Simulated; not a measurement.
Consider the redistribution: `C[SiH2]O` + `CBNC=[Se]` → `CBN[SiH2]C` + `OC=[Se]`.

Isolated molecules relaxed with PBE0-D4/def2-TZVP; ΔE leaves out vibrations. CBS: MP2 limit from def2 TZ/QZ plus the TZ coupled-cluster correction, frozen cores. This one scheme is used for every species. For Se outer-core shells are correlated without core-valence functions, which leaves a few kJ/mol of doubt a bond. Scalar relativity is left out up to krypton. One conformer a species, not always the lowest.

`C[SiH2]O`:

Cartesian coordinates in Å:
```
C 0.483 -0.934 -0.520
Si -0.416 0.634 -0.069
O -0.736 0.740 1.548
H 0.634 -0.985 -1.602
H -0.087 -1.814 -0.213
H 1.467 -0.982 -0.045
H -1.746 0.680 -0.725
H 0.396 1.803 -0.516
H 0.005 0.859 2.142
```

`CBNC=[Se]`:

Z-matrix (Å, degrees):
```
C
B 1 1.557
H 1 1.096 2 109.1
H 1 1.090 2 117.1 3 -123.2
H 1 1.096 2 108.9 3 114.0
N 2 1.428 1 124.7 3 124.8
H 2 1.197 1 120.7 3 -55.4
C 6 1.354 2 128.0 1 -0.1
H 6 1.013 2 119.2 1 179.8
Se 8 1.768 6 125.5 2 179.9
H 8 1.086 6 114.0 2 -0.1
```

`CBN[SiH2]C`:

Cartesian coordinates in Å:
```
C 0.786 1.835 0.307
B 0.108 1.371 -1.030
N -0.683 0.212 -1.122
Si -1.078 -0.929 0.142
C 0.393 -1.950 0.660
H 0.541 2.882 0.511
H 0.530 1.252 1.195
H 1.876 1.809 0.192
H 0.267 2.017 -2.033
H -1.068 0.006 -2.032
H -1.626 -0.209 1.322
H -2.141 -1.809 -0.416
H 1.192 -1.313 1.047
H 0.113 -2.658 1.445
H 0.790 -2.516 -0.186
```

`OC=[Se]`:

Cartesian coordinates in Å:
```
O -0.756 -0.683 0.019
C 0.175 0.254 -0.097
Se 0.155 1.508 -1.321
H -0.551 -1.270 0.757
H 0.978 0.191 0.641
```

```tsv
species	HF/def2-SVP energy (Eh)
`C[SiH2]O`	-405.02387
`CBNC=[Se]`	-2557.82384
`CBN[SiH2]C`	-449.49972
`OC=[Se]`	-2513.31571
```

Work out ΔE.

ΔE = (-449.49972) + (-2513.31571) − (-405.02387) − (-2557.82384) = 0.03228 Eh = +84.8 kJ/mol. CCSD(T)/CBS gives +80.2 kJ/mol.

Largest T1 diagnostic among the species: 0.017.

From PBE to PBE0 (25 % exact exchange), in def2-TZVPP and without D4, ΔE moves by +5.2 kJ/mol. The D4 term adds −4.0 kJ/mol with B3LYP and −2.4 kJ/mol with PBE0; it sums over pairs of atoms, weighted by their polarisabilities, and B3LYP, whose exchange is more repulsive, gets the larger term.

B3LYP here is the variant with VWN-RPA as its local correlation; programs differ in this.

Wall-clock times of runs on species here (5 to 15 atoms): PBE0-D4/def2-TZVPP single point (4 runs), 1.6 to 3.1 s each; CCSD(T)/def2-SVP single point (4 runs), 1.7 to 37 s each; PBE0-D4/def2-TZVP relaxation (4 runs), 13 to 37 s each; CCSD(T)/def2-TZVPP single point (4 runs), 21 s to 13 min each; PBE0-D4/def2-TZVP vibrational analysis (4 runs), 39 s to 7.5 min each. They ran on 2 to 4 threads of Arm Neoverse V2 (where recorded). Some hosts were shared with other jobs. The program was a development build.
